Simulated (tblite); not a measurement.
C6H14OSi.
Bonds: C1–C2, C2–O3 (double), C2–Si4, Si4–C5, C5–C6, C5–C7, C5–C8. Hydrogens: H9, H10, H11 on C1; H12, H13 on Si4; H14, H15, H16 on C6; H17, H18, H19 on C7; H20, H21, H22 on C8.

Computed geometry: GFN2-xTB, gas phase.

Question: List the bond lengths, angles and torsions at this level.

Answer: 
```csv
bond,length (Å),order
C1–C2,1.505,single
C2=O3,1.211,double
C2–Si4,1.926,single
Si4–C5,1.921,single
"C5–C6, C5–C7, C5–C8",1.530,single
"C1–H9, C1–H10, C1–H11",1.088,single
"Si4–H12, Si4–H13",1.466,single
C6–H14 and 8 like bonds,1.089,single
```

Bonds in one row agree within 0.01 Å and their mean is given. Orders are formal, as drawn. A selection of angles:
```csv
angle,degrees
C2–C1–H9,109.2
C2–C1–H10,108.4
C2–C1–H11,111.4
H9–C1–H10,107.7
H9–C1–H11,110.1
C1–C2–O3,122.1
C1–C2–Si4,117.7
O3–C2–Si4,120.2
C2–Si4–C5,106.9
C2–Si4–H12,108.6
C2–Si4–H13,108.4
C5–Si4–H12,110.8
H12–Si4–H13,111.4
Si4–C5–C6,109.8
Si4–C5–C8,110.6
C6–C5–C7,109.2
C5–C6–H14,110.4
C5–C6–H15,110.9
H14–C6–H15,108.2
H21–C8–H22,108.6
```

Dihedral angles: C1–C2–Si4–C5 106° (anticlinal); C2–Si4–C5–C6 -173° (antiperiplanar). The mirror-image conformer, all signs reversed, is as good.

Si4 (SiH2 silicon) is tetrahedral (angles from 106.9° to 111.4°). Of the pairs four or more bonds apart, O3···H19 is among the closest relative to their van der Waals radii: 2.71 Å, 100 % of the sum of Bondi's values. The 4 C–C bonds span 1.505 Å (C1–C2, drawn single) to 1.532 Å (C5–C8, drawn single), a spread of 0.027 Å.

Point group: C1 (no symmetry element, even within 0.4 Å). Its GFN2-xTB frequencies are all real (lowest 35 cm⁻¹). The numbers are those of one conformer.
